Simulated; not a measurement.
Born–Oppenheimer molecular dynamics of B2H8N2Si (13 atoms, charge 0, multiplicity 1). It goes on from the last frame of an earlier run, with new velocities.

The calculation used an electronic-structure code, RKS B3LYP/STO-3G.

```yaml
ensemble: NVE (velocity Verlet)
time_step: 0.5 fs
steps_asked: 400
starting_velocities_drawn_for: 200 K
seed: 470039
```

Frames 2.5 fs apart, positions in Å.

Velocities at 115.0 fs (Å/ps):

```
B 2.80 2.92 -1.03
N -2.90 2.96 -1.98
B 8.32 -4.22 -0.78
N -0.40 0.88 -0.54
Si -1.09 0.28 -0.41
H -19.89 -4.37 12.85
H -12.74 8.37 21.66
H -28.84 -3.97 -7.53
H -4.36 22.87 -24.90
H 25.24 -12.00 31.75
H 7.88 -20.46 9.79
H -1.45 -43.94 5.43
H -8.89 6.26 17.03
```

```xyz
13
Properties=species:S:1:pos:R:3 time_fs=115.0 energy_less_start_eV=-0.216 T=351
B -1.314 -0.645 1.887
N -0.261 -1.474 1.332
B 0.909 -1.350 0.395
N 0.919 -0.284 -0.510
Si -0.355 0.850 -1.200
H -1.301 0.527 1.788
H -2.146 -1.142 2.475
H -0.303 -2.459 1.750
H 1.629 -2.197 0.335
H 1.786 -0.224 -1.115
H -1.693 0.206 -0.956
H -0.232 2.160 -0.446
H -0.073 0.941 -2.726
13
Properties=species:S:1:pos:R:3 time_fs=117.5 energy_less_start_eV=-0.390 T=471
B -1.302 -0.638 1.882
N -0.269 -1.468 1.329
B 0.919 -1.354 0.394
N 0.919 -0.280 -0.514
Si -0.357 0.849 -1.201
H -1.347 0.518 1.808
H -2.186 -1.133 2.540
H -0.373 -2.446 1.713
H 1.675 -2.190 0.280
H 1.834 -0.258 -1.030
H -1.642 0.176 -0.940
H -0.241 2.035 -0.455
H -0.103 0.959 -2.629
13
Properties=species:S:1:pos:R:3 time_fs=120.0 energy_less_start_eV=-0.035 T=225
B -1.289 -0.637 1.877
N -0.278 -1.464 1.328
B 0.911 -1.347 0.394
N 0.921 -0.276 -0.521
Si -0.359 0.843 -1.200
H -1.375 0.527 1.800
H -2.179 -1.124 2.578
H -0.434 -2.426 1.658
H 1.778 -2.229 0.252
H 1.861 -0.281 -0.961
H -1.564 0.172 -0.939
H -0.256 1.978 -0.455
H -0.131 0.992 -2.523
13
Properties=species:S:1:pos:R:3 time_fs=122.5 energy_less_start_eV=-0.308 T=414
B -1.280 -0.637 1.877
N -0.286 -1.459 1.326
B 0.896 -1.339 0.393
N 0.923 -0.272 -0.528
Si -0.357 0.831 -1.193
H -1.373 0.541 1.764
H -2.101 -1.105 2.564
H -0.478 -2.454 1.610
H 1.815 -2.200 0.275
H 1.883 -0.274 -0.941
H -1.546 0.151 -0.939
H -0.273 2.048 -0.408
H -0.130 1.050 -2.559
13
Properties=species:S:1:pos:R:3 time_fs=125.0 energy_less_start_eV=-0.399 T=479
B -1.271 -0.631 1.877
N -0.293 -1.459 1.323
B 0.879 -1.332 0.390
N 0.927 -0.271 -0.536
Si -0.352 0.818 -1.181
H -1.340 0.532 1.708
H -2.025 -1.110 2.550
H -0.494 -2.482 1.562
H 1.760 -2.093 0.347
H 1.886 -0.234 -0.965
H -1.600 0.103 -0.939
H -0.301 2.129 -0.378
H -0.115 1.119 -2.660
13
Properties=species:S:1:pos:R:3 time_fs=127.5 energy_less_start_eV=-0.394 T=476
B -1.258 -0.619 1.873
N -0.298 -1.467 1.316
B 0.854 -1.318 0.387
N 0.934 -0.271 -0.543
Si -0.345 0.808 -1.169
H -1.285 0.513 1.646
H -2.016 -1.155 2.589
H -0.475 -2.471 1.520
H 1.712 -2.009 0.452
H 1.860 -0.176 -1.012
H -1.645 0.073 -0.955
H -0.338 2.126 -0.412
H -0.109 1.162 -2.670
13
Properties=species:S:1:pos:R:3 time_fs=130.0 energy_less_start_eV=-0.605 T=622
B -1.245 -0.610 1.870
N -0.303 -1.477 1.306
B 0.819 -1.291 0.383
N 0.940 -0.270 -0.552
Si -0.340 0.801 -1.158
H -1.224 0.518 1.589
H -2.024 -1.181 2.630
H -0.439 -2.477 1.507
H 1.750 -2.012 0.572
H 1.830 -0.124 -1.067
H -1.625 0.089 -0.992
H -0.379 2.048 -0.487
H -0.115 1.160 -2.559
13
Properties=species:S:1:pos:R:3 time_fs=132.5 energy_less_start_eV=-0.213 T=350
B -1.235 -0.608 1.871
N -0.310 -1.486 1.291
B 0.793 -1.264 0.383
N 0.943 -0.267 -0.563
Si -0.337 0.792 -1.148
H -1.170 0.537 1.549
H -1.998 -1.137 2.626
H -0.397 -2.515 1.532
H 1.771 -2.015 0.670
H 1.816 -0.099 -1.109
H -1.568 0.129 -1.042
H -0.419 2.005 -0.528
H -0.112 1.134 -2.436
13
Properties=species:S:1:pos:R:3 time_fs=135.0 energy_less_start_eV=-0.445 T=510
B -1.227 -0.609 1.871
N -0.322 -1.497 1.275
B 0.787 -1.246 0.388
N 0.943 -0.261 -0.577
Si -0.335 0.781 -1.136
H -1.132 0.529 1.541
H -1.965 -1.043 2.606
H -0.348 -2.515 1.573
H 1.708 -1.955 0.709
H 1.817 -0.113 -1.121
H -1.563 0.138 -1.089
H -0.459 2.062 -0.490
H -0.072 1.120 -2.460
13
Properties=species:S:1:pos:R:3 time_fs=137.5 energy_less_start_eV=-0.366 T=456
B -1.213 -0.607 1.864
N -0.340 -1.510 1.260
B 0.797 -1.232 0.397
N 0.942 -0.254 -0.590
Si -0.333 0.772 -1.123
H -1.111 0.499 1.558
H -1.986 -0.952 2.639
H -0.300 -2.475 1.622
H 1.634 -1.880 0.696
H 1.836 -0.158 -1.105
H -1.628 0.102 -1.127
H -0.487 2.123 -0.424
H -0.007 1.112 -2.568
13
Properties=species:S:1:pos:R:3 time_fs=140.0 energy_less_start_eV=-0.281 T=396
B -1.198 -0.605 1.856
N -0.360 -1.521 1.244
B 0.809 -1.214 0.405
N 0.939 -0.249 -0.600
Si -0.335 0.771 -1.115
H -1.099 0.502 1.571
H -2.030 -0.875 2.702
H -0.264 -2.461 1.688
H 1.686 -1.887 0.674
H 1.866 -0.215 -1.076
H -1.673 0.064 -1.153
H -0.493 2.092 -0.386
H 0.043 1.085 -2.597
13
Properties=species:S:1:pos:R:3 time_fs=142.5 energy_less_start_eV=-0.376 T=461
B -1.192 -0.603 1.854
N -0.379 -1.532 1.228
B 0.822 -1.197 0.413
N 0.939 -0.251 -0.603
Si -0.341 0.774 -1.114
H -1.088 0.543 1.565
H -2.018 -0.806 2.721
H -0.247 -2.456 1.746
H 1.804 -1.934 0.645
H 1.883 -0.263 -1.043
H -1.638 0.057 -1.163
H -0.480 1.984 -0.379
H 0.057 1.042 -2.504
```

Of the whole run (200 fs, mean temperature of the second half 421 K): The conserved energy stayed within 0.51 meV per atom of its start (net change -0.25 meV per atom), so the integration is sound. The system heated up, since it started high on the potential surface and ran downhill. A run of 0.2 ps of so small a system gives no equilibrium averages. Limits of this set-up: minimal basis.

Run time: 9 min on 1 CPU thread of a shared host.
